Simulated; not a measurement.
Cost and result for the atomization energy of `N=C(O)[SiH2][SeH]` (10 atoms, 9 bonds).

Z-matrix (Å, degrees):
```
Si
Se 1 2.274
C 1 1.898 2 110.0
H 1 1.478 2 111.9 3 -119.4
H 1 1.482 2 105.0 3 118.8
H 2 1.469 1 92.2 3 65.7
O 3 1.352 1 114.1 2 79.8
N 3 1.264 1 118.2 2 -98.2
H 7 0.967 3 109.8 1 -176.1
H 8 1.024 3 113.5 1 177.5
```

Total charge 0; spin multiplicity 1. Correlated methods include outer-core shells of Se, which these sets cover unevenly. Scalar relativity is left out up to krypton. The structure was optimised at the PBE0-D4/def2-TZVP level. It is one conformer, not always the lowest. Program: an electronic-structure code. All runs use 4 threads of an Arm Neoverse V1 on a shared host. Times are those of one run each, without the atoms' runs, and a repeat can differ threefold. Electronic energies, without spin–orbit coupling; frozen cores. CCSD(T)/CBS adds CCSD(T) − MP2 in def2-TZVPP to the MP2 limit, and its time is that of the two runs behind it. T1 = 0.012. With those shells the extrapolation isn't a true limit. B3LYP takes the VWN-RPA correlation (the form of Gaussian; ORCA's B3LYP/G).

CCSD(T)/CBS is a level of theory with its own doubt, some kJ/mol a heavy atom from the limit and from the frozen cores, so smaller differences don't rank the functionals.

```json
{"level": "PBE-D4/def2-TZVPP (with forces)", "functions": "253", "wall time": "3.3 s", "atomization (kJ/mol)": "3555.9", "difference from CCSD(T)/CBS": "92.5", "per bond": "10.3"}
{"level": "PBE0-D4/def2-TZVPP", "functions": "253", "wall time": "4.3 s", "atomization (kJ/mol)": "3455.0", "difference from CCSD(T)/CBS": "-8.4", "per bond": "-0.9"}
{"level": "r2SCAN-D4/def2-TZVPP (with forces)", "functions": "253", "wall time": "6.5 s", "atomization (kJ/mol)": "3463.8", "difference from CCSD(T)/CBS": "0.4", "per bond": "0.0"}
{"level": "B3LYP-D4/def2-TZVPP (with forces)", "functions": "253", "wall time": "7 s", "atomization (kJ/mol)": "3459.3", "difference from CCSD(T)/CBS": "-4.1", "per bond": "-0.5"}
{"level": "B2PLYP/def2-TZVPP", "functions": "253", "wall time": "8 s", "atomization (kJ/mol)": "3411.1", "difference from CCSD(T)/CBS": "-52.3", "per bond": "-5.8"}
{"level": "ωB97X-V/def2-TZVPP", "functions": "253", "wall time": "11 s", "atomization (kJ/mol)": "3477.2", "difference from CCSD(T)/CBS": "13.8", "per bond": "1.5"}
{"level": "ωB97M-V/def2-TZVPP (with forces)", "functions": "253", "wall time": "16 s", "atomization (kJ/mol)": "3463.9", "difference from CCSD(T)/CBS": "0.5", "per bond": "0.1"}
{"level": "MP2/def2-QZVPP", "functions": "480", "wall time": "34 s", "atomization (kJ/mol)": "3478.8", "difference from CCSD(T)/CBS": "15.4", "per bond": "1.7"}
{"level": "CCSD(T)/def2-TZVPP", "functions": "253", "wall time": "4.8 min", "atomization (kJ/mol)": "3344.9", "difference from CCSD(T)/CBS": "-118.5", "per bond": "-13.2"}
{"level": "CCSD(T)/CBS(def2)", "functions": "–", "wall time": "5.4 min", "atomization (kJ/mol)": "3463.4", "difference from CCSD(T)/CBS": "0.0", "per bond": "0.0"}
```

The D4 term adds +38.8 kJ/mol with B3LYP and +20.5 kJ/mol with PBE0; it sums over pairs of atoms, weighted by their polarisabilities, and B3LYP, whose exchange is more repulsive, gets the larger term. From PBE to PBE0 (25 % exact exchange), in def2-TZVPP and without D4, the atomization energy moves by −97.4 kJ/mol: exact exchange takes away binding that semilocal exchange gives to molecules. In def2-TZVPP, CCSD(T) changes the Hartree–Fock value by +1041.0 kJ/mol (the triples alone add +71.5 kJ/mol) and MP2 changes it by +1105.0 kJ/mol; breaking electron pairs costs correlation energy, which Hartree–Fock lacks.

For some Ge, Se and Sn compounds the MP2-based and the directly extrapolated limit differ by 10 to 25 kJ/mol.
